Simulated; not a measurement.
Values are calculated unless marked as measured or tabulated.
Coulomb parameter of the 6d shell of the bohrium ion Bh3+ in the model configuration [Rn] 5f14 6d3 7p1, as a second difference U = [E(n + 0.25) + E(n - 0.25) - 2 E(n)] / (0.25)^2 with all orbitals relaxed. "Bare": the charge of the atom changes with n. "Screened": the 7p shell takes up the change at fixed total charge, which measures U(6d,6d) + U(7p,7p) - 2 U(6d,7p). Code: a radial shooting solver on a logarithmic mesh with Libxc functionals. Model: Dirac Kohn-Sham, LDA (Slater exchange, Perdew-Wang correlation), spin-unpolarised, spherical densities, finite nucleus; open shells are shared between the two j in proportion to 2j + 1; Fermi nuclear charge, rms radius 5.97 fm (estimated from 0.836 A^(1/3) + 0.57 fm).

case	configuration	E - E(n) (eV)
start	[Rn] 5f14 6d3 7p1	0.000
bare +0.25	[Rn] 5f14 6d3.25 7p1	-8.163
bare -0.25	[Rn] 5f14 6d2.75 7p1	8.856
screened +0.25	[Rn] 5f14 6d3.25 7p0.75	-2.692
screened -0.25	[Rn] 5f14 6d2.75 7p1.25	2.774

U(bare) = 11.089 eV, U(screened by 7p) = 1.307 eV.

Timing: 5 timed runs behind this took 0.17 to 0.18 s of wall time each (median 0.18 s), on one thread (processor not recorded).
